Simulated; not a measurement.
Polarisabilities and homonuclear dispersion coefficients (atomic units). Level of theory: scalar-relativistic Kohn-Sham, PBE, spin-polarised, spherical densities, finite nucleus; open shells are filled with parallel spins first (spin-orbit coupling, left out, can overturn this in heavy ions); Fermi nuclear charge, rms radius of each element as measured or else 0.836 A^(1/3) + 0.57 fm (a radial shooting solver on a logarithmic mesh with Libxc functionals). Response by self-consistent Sternheimer equations with the Hartree and adiabatic LDA kernel, the relativistic mass of each level held fixed and spin-orbit coupling left out. For heavy and open-shell atoms this level of theory can miss by tens of per cent. "Uncoupled" leaves out the induced potential. Quadrupole and octupole values are given only where no p, d or f shell is open.

species  configuration  alpha1 (bohr^3)  alpha1, uncoupled  alpha2 (bohr^5)  alpha3 (bohr^7)     C6      C8  recommended alpha1
Pu3+          [Rn] 5f5            9.712              20.62                -                -      -       -                   -
Ac2+          [Rn] 7s1            52.08              73.34             6041            10730  481.4   41060                   -
Sc+       [Ar] 3d1 4s1            54.91              73.19                -                -  364.3       -                   -
Cm+       [Rn] 5f7 7s2            66.37              119.5                -                -  792.4       -                   -
Re2+     [Xe] 4f14 5d5            12.37              18.26                -                -  77.79       -                   -
Tm2+         [Xe] 4f13            8.203              20.74                -                -  39.50       -                   -
Si3+          [Ne] 3s1            6.599              7.800            12.86            48.75  12.06   158.3                   -
Hg                [Hg]            35.15              70.17            268.3             4460  341.5   13560      33.91 +/- 0.34
Fr            [Rn] 7s1            327.1              386.2            11450           412800   5434  971000       317.8 +/- 2.4

Recommended values: Schwerdtfeger and Nagle, table of static dipole polarisabilities (2023 update), measured or computed.

Time and hardware: 9 timed runs behind this took 0.68 to 4.2 s of wall time each (median 3.4 s), on one thread (processor not recorded).
